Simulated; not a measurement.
The numbers below are computed, except where a source is named.
Cn I, configuration [Rn] 5f14 6d10 7s2 (a chosen configuration; the ground configuration is not known).

Code: a radial shooting solver on a logarithmic mesh with Libxc functionals. Model: Dirac Kohn-Sham, OLYP, spin-unpolarised, spherical densities, finite nucleus; Fermi nuclear charge, rms radius 6.07 fm (estimated from 0.836 A^(1/3) + 0.57 fm).

Energy parts (eV):
| part | energy |
|---|---|
| total | -1288985.30 |
| kinetic | 1839141.91 |
| electron-nucleus | -3569063.82 |
| Hartree | 460445.48 |
| exchange-correlation | -19508.87 |

Orbitals (lengths in bohr, moments of r in powers of bohr; <r^-3> diverges for s and p1/2; r(90%) holds 90 % of the orbital's charge):
| orbital | occ. | eigenvalue (eV) | <r^2> | r(90%) | <r^-3> | <r> | small-component weight |
|---|---|---|---|---|---|---|---|
| 1s1/2 | 2 | -191314.9 | 0.0001411 | 0.0187 | - | 0.009827 | 2.06e-01 |
| 2s1/2 | 2 | -38872.49 | 0.002001 | 0.0652 | - | 0.04028 | 5.08e-02 |
| 2p1/2 | 2 | -37911.70 | 0.001285 | 0.0548 | - | 0.03122 | 5.15e-02 |
| 2p3/2 | 4 | -27074.82 | 0.002433 | 0.0728 | 74110 | 0.04461 | 3.89e-02 |
| 3s1/2 | 2 | -10407.54 | 0.01324 | 0.159 | - | 0.1068 | 1.79e-02 |
| 3p1/2 | 2 | -9927.497 | 0.01153 | 0.151 | - | 0.09861 | 1.80e-02 |
| 3p3/2 | 4 | -7308.412 | 0.01750 | 0.184 | 20150 | 0.1225 | 1.42e-02 |
| 3d3/2 | 4 | -6545.713 | 0.01280 | 0.163 | 3654 | 0.1043 | 1.41e-02 |
| 3d5/2 | 6 | -6097.598 | 0.01431 | 0.171 | 2430 | 0.1108 | 1.33e-02 |
| 4s1/2 | 2 | -2965.220 | 0.05956 | 0.329 | - | 0.2292 | 6.96e-03 |
| 4p1/2 | 2 | -2728.493 | 0.05766 | 0.326 | - | 0.2245 | 6.90e-03 |
| 4p3/2 | 4 | -1982.480 | 0.08172 | 0.386 | 5907 | 0.2681 | 5.44e-03 |
| 4d3/2 | 4 | -1611.751 | 0.07752 | 0.383 | 1049 | 0.2594 | 5.21e-03 |
| 4d5/2 | 6 | -1491.109 | 0.08435 | 0.399 | 671.8 | 0.2709 | 4.91e-03 |
| 4f5/2 | 6 | -1004.165 | 0.07220 | 0.381 | 182.9 | 0.2501 | 4.56e-03 |
| 4f7/2 | 8 | -968.6603 | 0.07519 | 0.388 | 165.6 | 0.2555 | 4.43e-03 |
| 5s1/2 | 2 | -763.7245 | 0.2304 | 0.639 | - | 0.4536 | 2.64e-03 |
| 5p1/2 | 2 | -657.5557 | 0.2387 | 0.653 | - | 0.4606 | 2.53e-03 |
| 5p3/2 | 4 | -443.9542 | 0.3351 | 0.773 | 1683 | 0.5464 | 1.94e-03 |
| 5d3/2 | 4 | -288.7206 | 0.3783 | 0.832 | 269.8 | 0.5778 | 1.70e-03 |
| 5d5/2 | 6 | -258.4558 | 0.4125 | 0.869 | 169.0 | 0.6035 | 1.58e-03 |
| 5f5/2 | 6 | -75.6048 | 0.5730 | 1.06 | 33.89 | 0.7018 | 1.14e-03 |
| 5f7/2 | 8 | -69.2551 | 0.6015 | 1.08 | 30.10 | 0.7188 | 1.10e-03 |
| 6s1/2 | 2 | -134.7512 | 0.9634 | 1.31 | - | 0.9298 | 7.79e-04 |
| 6p1/2 | 2 | -96.5769 | 1.103 | 1.41 | - | 0.9926 | 6.84e-04 |
| 6p3/2 | 4 | -52.5555 | 1.699 | 1.76 | 321.0 | 1.231 | 4.51e-04 |
| 6d3/2 | 4 | -10.1200 | 3.199 | 2.51 | 30.51 | 1.656 | 2.48e-04 |
| 6d5/2 | 6 | -6.8967 | 3.893 | 2.79 | 17.12 | 1.815 | 2.08e-04 |
| 7s1/2 | 2 | -9.1016 | 6.899 | 3.64 | - | 2.458 | 1.08e-04 |
| 7p1/2 | 0 | -2.5263 | 14.76 | 5.61 | - | 3.509 | 5.11e-05 |

The highest occupied level is 6d5/2 at -6.897 eV. Summed over all electrons, <r^2> = 78.08 bohr^2, which gives a Langevin (diamagnetic) susceptibility term of -61.8 x 10^-6 cm^3/mol. The electron density at the nucleus is 3.501e+07 e/bohr^3. The density falls to 0.001 e/bohr^3 at r = 4.30 bohr.

Time and hardware: the run behind this took 0.17 s on one thread (processor not recorded).
